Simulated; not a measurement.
Cr2+, configuration [Ar] 3d4.

All-electron calculation, scalar-relativistic Kohn-Sham, r2SCAN, spin-polarised, spherical densities, finite nucleus; open shells are filled with parallel spins first; meta-GGA in the generalised Kohn-Sham scheme; Fermi nuclear charge, rms radius 3.6452 fm. Program: a radial shooting solver on a logarithmic mesh with Libxc functionals.

Energy parts (hartree):
total: -1050.05033
kinetic: 1060.76565
electron-nucleus: -2489.16270
Hartree: 426.84231
exchange-correlation: -48.49559

Orbitals (lengths in bohr, moments of r in powers of bohr; <r^-3> diverges for s and p1/2; r(max) is where P^2 peaks; r(90%) holds 90 % of the orbital's charge):
1s down: occ. 1; eigenvalue (hartree) -217.6909; r(max) 0.04161; <r^4> 0.00007616; r(90%) 0.114
1s up: occ. 1; eigenvalue (hartree) -217.6893; r(max) 0.04161; <r^4> 0.00007616; r(90%) 0.114
2s up: occ. 1; eigenvalue (hartree) -25.61219; r(max) 0.2433; <r^4> 0.01803; r(90%) 0.454
2s down: occ. 1; eigenvalue (hartree) -25.53845; r(max) 0.2430; <r^4> 0.01783; r(90%) 0.453
2p up: occ. 3; eigenvalue (hartree) -21.59267; r(max) 0.1979; <r^4> 0.01421; <r^-3> 361.6; r(90%) 0.426
2p down: occ. 3; eigenvalue (hartree) -21.53636; r(max) 0.1977; <r^4> 0.01401; <r^-3> 363.2; r(90%) 0.425
3s up: occ. 1; eigenvalue (hartree) -3.66002; r(max) 0.7755; <r^4> 1.390; r(90%) 1.34
3s down: occ. 1; eigenvalue (hartree) -3.46511; r(max) 0.7765; <r^4> 1.420; r(90%) 1.35
3p up: occ. 3; eigenvalue (hartree) -2.56178; r(max) 0.7969; <r^4> 1.996; <r^-3> 43.22; r(90%) 1.47
3p down: occ. 3; eigenvalue (hartree) -2.36682; r(max) 0.7989; <r^4> 2.053; <r^-3> 42.50; r(90%) 1.48
3d up: occ. 4; eigenvalue (hartree) -0.89327; r(max) 0.8204; <r^4> 7.876; <r^-3> 3.479; r(90%) 2.04
3d down: occ. 0; eigenvalue (hartree) -0.69640; r(max) 0.8304; <r^4> 10.17; <r^-3> 3.380; r(90%) 2.14

The highest occupied level is 3d up at -24.307 eV. The spin density at the nucleus is -0.986 e/bohr^3 (1s 0.033, 2s -2.028, 3s 1.009). The density falls to 0.001 e/bohr^3 at r = 3.07 bohr. Spin moment in Bohr magnetons: 4.

Time and hardware: the calculation behind this took 0.11 s of wall time on one thread (processor not recorded).
